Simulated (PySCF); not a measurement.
Species: C4H8BrN.
Bonds: C1–C2 (double), C2–Br3, C2–N4, N4–C5, N4–C6. Hydrogens: H7, H8 on C1; H9, H10, H11 on C5; H12, H13, H14 on C6.

Method: PySCF 2.14.0, PBE0-D3(BJ)/def2-SVP geometry optimisation, gas phase; density fitting, grid level 1; the optimiser is geomeTRIC in internal coordinates, started from a GFN2-xTB structure with every atom displaced at random (about 0.01 Å).

Step 0: E = -75786.5013 eV
```
atom  x, y, z in Å  |  force x, y, z in eV/Å
C1      1.8513    0.8359   -0.4515   -0.804   1.251   0.006
C2      0.7337    0.1130   -0.3248    1.329  -0.775  -0.127
Br3     0.9199   -1.8005   -0.4916    0.038  -0.009  -0.060
N4     -0.4850    0.5116    0.0527   -2.595   0.450  -0.101
C5     -1.6794    0.0077   -0.6630    0.492   0.755   1.600
C6     -0.6678    1.8626    0.5510   -0.548  -0.910  -0.160
H7      1.7999    1.9328   -0.4150   -0.079  -0.192   0.019
H8      2.8089    0.4224   -0.6285    0.994  -0.695  -0.123
H9     -1.5403   -1.0255   -0.9014    0.126  -0.926  -0.355
H10    -1.8739    0.5870   -1.5567   -0.120   0.336  -0.693
H11    -2.5559    0.0875    0.0086    0.195   0.025  -0.138
H12    -0.6373    2.6102   -0.2392   -0.044   0.455  -0.474
H13     0.1066    2.0813    1.2523    0.879   0.293   0.783
H14    -1.6366    1.9338    1.0782    0.139  -0.056  -0.178
```

Step 1: E = -75786.6360 eV
```
atom  x, y, z in Å  |  force x, y, z in eV/Å
C1      1.8186    0.8679   -0.4624    0.290  -0.127   0.012
C2      0.7383    0.0912   -0.3008   -0.394   0.171  -0.016
Br3     0.9483   -1.7931   -0.5155    0.001  -0.076   0.019
N4     -0.5315    0.4975    0.0769    0.410  -0.166  -0.079
C5     -1.6823    0.0103   -0.6452    0.009  -0.104  -0.202
C6     -0.6492    1.8458    0.5608    0.083   0.222   0.031
H7      1.7422    1.9528   -0.4047   -0.021   0.067  -0.004
H8      2.8051    0.4279   -0.6358   -0.178   0.073   0.032
H9     -1.5535   -1.0587   -0.8802   -0.042   0.161   0.029
H10    -1.8496    0.5594   -1.5998    0.045  -0.083   0.137
H11    -2.5825    0.1226   -0.0259   -0.043   0.002   0.056
H12    -0.5993    2.6056   -0.2512   -0.009  -0.062   0.076
H13     0.1549    2.0688    1.2835   -0.110  -0.083  -0.095
H14    -1.6154    1.9615    1.0716   -0.040   0.006   0.004
```

Step 2: E = -75786.6416 eV
```
atom  x, y, z in Å  |  force x, y, z in eV/Å
C1      1.8273    0.8660   -0.4632    0.015   0.001   0.016
C2      0.7395    0.0948   -0.3146   -0.137   0.085   0.074
Br3     0.9517   -1.7958   -0.5075   -0.013  -0.030  -0.012
N4     -0.5237    0.4975    0.0684    0.126  -0.018  -0.099
C5     -1.6820    0.0125   -0.6445   -0.034  -0.058  -0.034
C6     -0.6531    1.8458    0.5564    0.048   0.070   0.047
H7      1.7496    1.9529   -0.4071    0.000   0.001  -0.012
H8      2.8093    0.4248   -0.6262   -0.017   0.002  -0.002
H9     -1.5613   -1.0516   -0.8840   -0.001   0.004   0.004
H10    -1.8551    0.5633   -1.5915    0.007  -0.010   0.022
H11    -2.5759    0.1252   -0.0125    0.009  -0.005   0.000
H12    -0.6069    2.6093   -0.2484    0.002  -0.024   0.007
H13     0.1466    2.0623    1.2793   -0.008  -0.007   0.002
H14    -1.6219    1.9526    1.0667    0.003  -0.010  -0.013
```

Question: Estimate the geometry and energy of step 3. (The exact step hangs on the optimiser's Hessian estimate; all steps are aligned on step 2, rigid shifts and turns removed.)

Answer: E = -75786.6406 eV, largest force 0.239 eV/Å
```
atom  x, y, z in Å  |  force x, y, z in eV/Å
C1      1.8228    0.8711   -0.4602   -0.075   0.024  -0.001
C2      0.7293    0.1053   -0.3200    0.051  -0.012   0.059
Br3     0.9272   -1.7909   -0.5093    0.070  -0.008  -0.015
N4     -0.5289    0.5096    0.0566    0.077  -0.026  -0.074
C5     -1.6819    0.0000   -0.6511   -0.100   0.162   0.145
C6     -0.6434    1.8556    0.5605   -0.171  -0.079  -0.034
H7      1.7487    1.9595   -0.4117    0.006  -0.036  -0.004
H8      2.8007    0.4253   -0.6177    0.073  -0.034  -0.016
H9     -1.5485   -1.0629   -0.8792    0.022  -0.043   0.007
H10    -1.8617    0.5377   -1.6011   -0.017   0.029  -0.048
H11    -2.5761    0.1070   -0.0175    0.011   0.003  -0.022
H12    -0.5862    2.6261   -0.2341    0.010   0.017  -0.023
H13     0.1554    2.0498    1.2875    0.039   0.004   0.039
H14    -1.6133    1.9662    1.0685    0.004   0.001  -0.013
```

The energy changes by +0.0009 eV. The first-order estimate −F·Δx gives -0.0045 eV and the mean of the old and new forces, exact on a quadratic surface, +0.0013 eV. The step makes an angle of 76° with the force vector and moves no atom by more than 0.030 Å. The energy falls at the start of this step and ends higher, so the step passed the lowest point of its straight line.

The cost below is that of the whole optimisation. Hardware: an Intel Xeon 6975P-C with one thread, shared host with 32 logical CPUs at a one-minute load of 7.8. Cost: 49 s of wall time, 0.57 GiB resident at most.
